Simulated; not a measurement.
The numbers below are computed, except where a source is named.
All-electron atom: O in [He] 2s2 2p4. Code: a radial shooting solver on a logarithmic mesh with Libxc functionals. Model: non-relativistic Kohn-Sham, SCAN, spin-polarised, spherical densities, point nucleus; open shells are filled with parallel spins first; meta-GGA in the generalised Kohn-Sham scheme.

Normalised radial functions P(r) = r R(r), r in bohr:

r,1s down
0.01837,0.6853
0.0228,0.8211
0.02807,0.9694
0.03484,1.1401
0.04324,1.3237
0.05367,1.5127
0.06607,1.6888
0.08201,1.8494
0.1018,1.9667
0.1263,2.0173
0.1555,1.9829
0.193,1.8472
0.2396,1.6109
0.2973,1.2956
0.3661,0.9566
0.4543,0.6198
0.5638,0.3474
0.6998,0.1635
0.8685,0.0640
1.069,0.0202
1.327,0.0045
1.647,0.0007
2.044,0.0001
2.517,0.0000
3.124,0.0000
3.877,0.0000
4.812,0.0000

1s down: eigenvalue -518.37 eV, 0 radial nodes, <r> = 0.199 bohr, 90 % of the charge inside 0.356 bohr.

The run behind this took 0.15 s of wall time on one thread (processor not recorded).
